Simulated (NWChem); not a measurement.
C₂H₃NO₂Si; SMILES C1O[Si@@H](C=O)N=1

```xyz
9

O      0.0489     2.6746     0.0344
C     -0.0869     1.5873     0.5356
Si     0.0499    -0.0091    -0.5242
N      1.1531    -1.2450     0.1113
C      0.0629    -1.8643     0.3923
O     -1.0865    -1.2288     0.0191
H     -0.2747     1.4784     1.6388
H      0.0000     0.2961    -1.9737
H     -0.0507    -2.8353     0.9008
```
Atoms are numbered in this order, from 1.

Computed with NWChem. Coordinates come from a PBE0/def2-SVP optimisation. B3LYP is NWChem's, with the RPA form of VWN correlation.

### Question
What does the run give for B3LYP/def2-SVP? Quantities: highest occupied level (eV); orbital gap (eV); dipole (D).

### Answer
```json
{
 "highest occupied level (eV)": "-7.22",
 "orbital gap (eV)": "4.69",
 "dipole (D)": "1.29"
}
```
